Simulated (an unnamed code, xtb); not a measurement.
Pulling on the Se3–H4 bond in CdFHSe (SMILES [F][Cd][SeH]) (multiplicity 1 held, fragments rigid). Energies count from the point at 1.473 Å.
Geometry at that point (charge 0, multiplicity 1):
| atom | x (Å) | y (Å) | z (Å) |
|---|---|---|---|
| Cd | 0.4182 | -0.5398 | 0.2903 |
| F | 1.5232 | -1.9575 | 1.0651 |
| Se | -0.9710 | 1.2188 | -0.7056 |
| H | -0.7684 | 2.0868 | 0.4677 |

R- and RO- levels are restricted; in cc, def2 and unpolarised 6-31G sets they are followed outwards from rest. U- levels take the lowest unrestricted solution at each point, which mixes spins at long bonds. Active spaces are followed from a long bond inwards. Of the coupled-cluster curves, these end over 12 kcal/mol above U-CCSD(T), on another limit or by the restricted method's failure: R-CCSD/def2-TZVPP. Curves can end on different states.

Frozen-core correlation. Filled d and f shells under p-block atoms count as core.

The values were computed with the unnamed code with Gaussian orbitals; xtb for the GFN methods.  In def2 rows elements past Kr take small-core potentials, without spin–orbit coupling. The GFN methods have no spin term and hold the electronic entropy of 300 K.

Energies in kcal/mol.

| R (Å) | GFN2-xTB | U-B3LYP/def2-TZVPP | R-CCSD/def2-TZVPP | U-CCSD/def2-TZVPP | FIC-MRCISD+Q on CASSCF(4,3)/def2-TZVPP |
|---|---|---|---|---|---|
| 1.179 | 24.6 | 35.3 | 35.3 | 35.3 | 35.3 |
| 1.326 | 3.1 | 6.7 | 6.5 | 6.5 | 6.5 |
| 1.473 | 0.0 | 0.0 | 0.0 | 0.0 | 0.0 |
| 1.621 | 3.5 | 4.2 | 4.6 | 4.6 | 4.4 |
| 1.768 | 9.4 | 13.5 | 14.2 | 14.2 | 13.9 |
| 1.989 | 20.0 | 30.8 | 31.6 | 32.0 | 30.6 |
| 2.210 | 31.5 | 48.1 | 48.3 | 49.7 | ? |
| 2.578 | 49.0 | 68.9 | 69.8 | 70.4 | ? |
| 2.947 | 62.6 | 77.5 | 82.8 | 78.5 | 75.3 |
| 3.389 | 73.0 | 81.1 | 90.6 | 80.9 | 80.2 |
| 3.978 | 79.6 | 82.5 | 94.4 | 81.6 | 81.9 |
| 4.715 | 82.6 | 82.9 | 95.8 | 81.8 | 82.3 |

Problem. What belongs in the gaps?

Solution. 
- 2.578, FIC-MRCISD+Q on CASSCF(4,3)/def2-TZVPP: 65.3
- 2.210, FIC-MRCISD+Q on CASSCF(4,3)/def2-TZVPP: 46.3

Doubts at one or more of the structures used: a spin-contaminated determinant (U-B3LYP/def2-TZVPP, U-CCSD/def2-TZVPP); a restricted determinant that unrestricted orbitals would lower (R-CCSD/def2-TZVPP); other coupled-cluster roots lie near (R-CCSD/def2-TZVPP); T1 above 0.05 (U-CCSD/def2-TZVPP); active orbitals that take no part (FIC-MRCISD+Q on CASSCF(4,3)/def2-TZVPP).
